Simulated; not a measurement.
Consider the redistribution: `C[Se][AlH][Br]` + `[OH][Ti]([F])([F])[Cl]` → `C[Se][Ti]([OH])([F])[Cl]` + `[F][AlH][Br]`.

Isolated molecules relaxed with PBE0-D4/def2-TZVP; ΔE leaves out vibrations. CCSD(T)/CBS adds triple-zeta CCSD(T) − MP2 to the extrapolated MP2 energy (def2 sets, frozen cores). DFT in def2-TZVPP. For Br, Se, Ti outer-core shells are correlated without core-valence functions, which leaves a few kJ/mol of doubt a bond. Scalar relativity is left out up to krypton. One conformer a species, not always the lowest.

`C[Se][AlH][Br]`:

Z-matrix (Å, degrees):
```
C
Se 1 1.963
H 1 1.087 2 110.7
H 1 1.088 2 107.8 3 120.5
H 1 1.088 2 107.7 3 -120.5
Al 2 2.292 1 101.6 3 -0.7
Br 6 2.261 2 119.5 1 0.1
H 6 1.572 2 120.7 1 -180.0
```

`[OH][Ti]([F])([F])[Cl]`:

Z-matrix (Å, degrees):
```
Ti
F 1 1.745
F 1 1.745 2 110.2
O 1 1.758 2 108.8 3 -120.0
Cl 1 2.191 2 110.4 3 119.7
H 4 0.958 1 140.8 2 165.1
```

`C[Se][Ti]([OH])([F])[Cl]`:

Z-matrix (Å, degrees):
```
C
Se 1 1.965
H 1 1.088 2 109.5
H 1 1.088 2 106.6 3 -119.1
H 1 1.089 2 110.3 3 122.1
Ti 2 2.389 1 94.2 3 -72.3
F 6 1.755 2 107.1 1 -54.0
O 6 1.755 2 104.7 1 -175.7
Cl 6 2.204 2 108.4 1 63.4
H 8 0.957 6 147.1 2 110.8
```

`[F][AlH][Br]`:

Z-matrix (Å, degrees):
```
Al
F 1 1.641
Br 1 2.237 2 117.7
H 1 1.563 2 119.7 3 -180.0
```

Q: Is it downhill or uphill in electronic energy at CCSD(T)/CBS, and by how much? (Estimate.)

A: Computed: Downhill: ΔE = -3.0 kcal/mol.

Q: What do these levels give: ωB97M-V, B2PLYP, PBE0, CCSD/def2-TZVPP, CCSD(T)/def2-TZVPP, SCS-MP2/def2-QZVPP? (Estimate.)

A: the program gave: ωB97M-V 1.2, B2PLYP -2.8, PBE0 2.0, CCSD/def2-TZVPP 0.1, CCSD(T)/def2-TZVPP -1.8, SCS-MP2/def2-QZVPP -3.9 kcal/mol.

Largest T1 diagnostic among the species: 0.024, so the coupled-cluster value is less sure than usual.

The D4 term adds −0.9 kcal/mol with B3LYP and −0.5 kcal/mol with PBE0; it sums over pairs of atoms, weighted by their polarisabilities, and B3LYP, whose exchange is more repulsive, gets the larger term. In def2-TZVPP, CCSD(T) changes the Hartree–Fock value by −5.5 kcal/mol (the triples alone add −2.0 kcal/mol) and MP2 changes it by −8.4 kcal/mol.

B3LYP here is the variant with VWN-RPA as its local correlation; programs differ in this.

Wall-clock times of runs on species here (4 to 10 atoms): PBE0-D4/def2-TZVPP single point (4 runs), 0.6 to 4 s each on 2 to 4 threads, plus one NVIDIA H100 GPU for one of the runs; wB97M-V/def2-TZVPP single point (4 runs), 2.2 to 15 s each on 2 to 4 threads, plus one NVIDIA H100 GPU for one of the runs; PBE0-D4/def2-TZVP relaxation (4 runs), 4.5 to 81 s each on 2 to 4 threads, plus one NVIDIA H100 GPU for one of the runs; PBE0-D4/def2-TZVP vibrational analysis (3 runs), 14 s to 2.4 min each on 2 to 4 threads. They ran on various AMD EPYC, Arm Neoverse and Intel Xeon processors (where recorded). Some hosts and some GPUs were shared, so the times are rough. The program was a development build.
